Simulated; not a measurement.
Task: The mean radii <r> (bohr) of the occupied orbitals of an atom or ion are listed with their occupations. Calculated with a radial shooting solver on a logarithmic mesh with Libxc functionals: scalar-relativistic Kohn-Sham, PBEsol, spin-polarised, spherical densities, finite nucleus; Fermi nuclear charge, rms radius of each element as measured or else 0.836 A^(1/3) + 0.57 fm.

orbital  occ.      <r>
1s down     1  0.01069
1s up       1  0.01069
2s up       1  0.04484
2s down     1  0.04484
2p up       3  0.04412
2p down     3  0.04412
3s up       1   0.1165
3s down     1   0.1165
3p up       3   0.1247
3p down     3   0.1247
3d up       5   0.1146
3d down     5   0.1146
4s up       1   0.2487
4s down     1   0.2487
4p up       3   0.2754
4p down     3   0.2753
4d up       5   0.2840
4d down     5   0.2840
4f up       7   0.2708
4f down     7   0.2707
5s up       1   0.4913
5s down     1   0.4905
5p up       3   0.5573
5p down     3   0.5566
5d up       5   0.6190
5d down     5   0.6187
5f up       5   0.7011
6p up       3    1.058
6p down     3    1.065
7s up       1    1.578
7s down     1    1.583

Name the element and its charge. Open shells, if any, are filled with parallel spins first.

Result: Z = 107, bohrium, charge +16: Bh16+ in [Xe] 4f14 5d10 5f5 6p6 7s2. The 1s radius gives Z: for a bare nucleus <r> = (2 gamma + 1)/(2Z) with gamma = sqrt(1 - (Z/c)^2), 0.01051 bohr for Z = 107, and screening makes it slightly larger (0.01069 here). The occupations add up to 91, and the charge is Z minus that.

Run time: the calculation behind this took 0.36 s (wall time) on one thread of Intel Xeon Platinum 8375C. The host was shared, so the time is rough.
